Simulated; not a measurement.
Consider the ligand exchange at a Zn–N bond: `[NH2][Zn][Br]` + `OCO` → `OC[O][Zn][Br]` + NH₃.

Isolated molecules relaxed with PBE0-D4/def2-TZVP; ΔE leaves out vibrations. CCSD(T)/CBS adds triple-zeta CCSD(T) − MP2 to the extrapolated MP2 energy (def2 sets, frozen cores). This one scheme is used for every species. DFT in def2-TZVPP. For Br outer-core shells are correlated without core-valence functions, which leaves a few kJ/mol of doubt a bond. Scalar relativity is left out up to krypton. Each species was taken in one conformer, which may not be the lowest. Close contacts that the SMILES don't draw, and that count in the energies: Zn···O 2.23 Å in `OC[O][Zn][Br]`.

```tsv
species	ωB97M-V energy (Eh)
`[NH2][Zn][Br]`	-4409.33891
`OCO`	-190.96773
`OC[O][Zn][Br]`	-4543.76970
NH₃	-56.55141
```

Problem. Work out ΔE.

Solution. ΔE = (-4543.76970) + (-56.55141) − (-4409.33891) − (-190.96773) = -0.01447 Eh = -38.0 kJ/mol. CCSD(T)/CBS gives -42.2 kJ/mol.

Largest T1 diagnostic among the species: 0.013.

The D4 term adds −4.9 kJ/mol with B3LYP and −2.8 kJ/mol with PBE0; it sums over pairs of atoms, weighted by their polarisabilities, and B3LYP, whose exchange is more repulsive, gets the larger term. In def2-TZVPP, CCSD(T) changes the Hartree–Fock value by +4.5 kJ/mol (the triples alone add −0.6 kJ/mol) and MP2 changes it by +9.4 kJ/mol.

B3LYP here is the variant with VWN-RPA as its local correlation; programs differ in this.

Wall-clock times of runs on species here (4 to 8 atoms): PBE0-D4/def2-TZVPP single point (4 runs), 0.46 to 6 s each; wB97M-V/def2-TZVPP single point (4 runs), 1.9 to 20 s each; B97M-V/def2-TZVPP single point (3 runs), 1.2 to 15 s each; PBE0-D4/def2-TZVP vibrational analysis (3 runs), 7.5 s to 3.6 min each. They ran on 2 to 4 threads of AMD EPYC 7R13 or Arm Neoverse V1 (where recorded). Some hosts were shared, so the times are rough. The program was a development build.
